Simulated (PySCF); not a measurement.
Potential energy of ThSe along the bond

Set-up: PySCF, spin-free X2C with a Gaussian nucleus, basis sets Th ANO-RCC-VDZP, Se ANO-RCC-VDZP. Energies in eV from Th (6d2 7s2) + Se in their ground configurations at the same level. State: singlet, about 0.2 electrons in the 5f shell (Mulliken).

All columns are PBE0. A positive dipole means Th(−)Se(+).

```csv
R (Å),E (eV),μ (D),Mulliken charge on Th (basis-dependent),HOMO (eV),LUMO (eV),Mayer bond order,⟨S²⟩
2.156,-3.617,-2.90,-0.08,-4.65,-2.03,2.99,0.00
2.256,-4.739,-3.46,0.00,-4.75,-2.17,2.86,0.00
2.357,-5.348,-4.01,0.07,-4.85,-2.32,2.75,0.00
2.432,-5.559,-4.41,0.12,-4.93,-2.44,2.68,0.00
2.507,-5.613,-4.81,0.16,-5.00,-2.55,2.61,0.00
2.582,-5.547,-5.20,0.21,-5.08,-2.66,2.56,0.00
2.683,-5.324,-5.70,0.26,-5.18,-2.80,2.49,0.00
2.808,-4.900,-6.29,0.31,-5.29,-2.97,2.42,0.00
2.958,-4.274,-6.95,0.36,-5.41,-3.14,2.36,0.00
3.159,-3.370,-7.74,0.41,-5.53,-3.34,2.29,0.00
```

A fit through these points gives, at Re = 2.500 Å, μ = -4.77 D and dμ/dR = -5.22 D/Å; the reduced mass is 59.44 u.

Question: How strong is the fundamental in the double-harmonic approximation, I = 42.26·(dμ/dR)²/μred km/mol?

Answer: I = 42.26·(-5.22)²/59.44 = 19.4 km/mol at PBE0.

These are scalar-relativistic numbers at best; spin–orbit coupling would shift them, the dissociation energy most.
